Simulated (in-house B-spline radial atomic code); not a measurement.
# PBE hybrid excitations of No2+

Method: PBE hybrid with 0.6 exact exchange. Computed with an all-electron radial atomic-structure program (B-spline basis): linear response of the closed shell [Rn] 5f14 with the functional's adiabatic kernel; scalar-relativistic (spin-free one-electron X2C), finite nucleus, no spin-orbit coupling, no double excitations, S, P, D and F terms only; shells from n = 4 respond. Only terms of natural parity with L up to 3 were computed.

Spin-orbit coupling is strong here, so these LS terms don't match observed levels.

Command:
```bash
python run_td.py task.json out
```
Settings (radii: box in bohr, nucleus in fm):
```
Z                        102
electrons                100
configuration            [Rn] 5f14
hamiltonian              x2c
method                   pbeh
box_radius               29.48
exact_exchange_fraction  0.6
rms_radius               5.89892
intervals                72
```

Time taken, with all properties: 5.7 s on 1 thread of AMD EPYC 9R45 96-Core Processor (Zen 5), with other jobs on the host.

The lowest states, in the order of their Tamm-Dancoff energies; the method's threshold (minus the highest occupied level) is 26.211 eV. Labels give the largest channel, * marks a mixed state, and oscillator strengths are full-response dipole values. Semilocal kernels can invert the small singlet-triplet splittings of Rydberg terms. Energies in eV:

```csv
state,full response,Tamm-Dancoff,oscillator strength
5f → 7s 3F,6.859,6.876,-
5f → 7s 1F,?,?,-
5f → 6d 3P,?,?,-
5f → 6d 3F,8.874,8.940,-
5f → 6d 1F,9.470,9.478,-
5f → 6d 1P,10.199,10.619,0.289
5f → 7p 3D,13.007,13.017,-
5f → 7p 1D,13.248,13.262,-
5f → 8s 3F,17.578,17.581,-
5f → 8s 1F,17.618,17.619,-
```

Problem. Where does 5f → 7s 1F lie?

Solution. At 7.034 eV in full response, 7.041 eV in Tamm-Dancoff.

Problem. Where does 5f → 6d 3P lie?

Solution. At 7.897 eV in full response, 8.047 eV in Tamm-Dancoff.

Problem. How large is the singlet-triplet splitting of 5f → 7s (F terms) in Tamm-Dancoff?

Solution. 0.165 eV, from the unrounded values.

Problem. What polarisabilities and dispersion coefficient does the method give?

Solution. Dipole 8.111 bohr³, quadrupole 18.45 bohr⁵, C6 57.75 hartree·bohr⁶ for two such species.
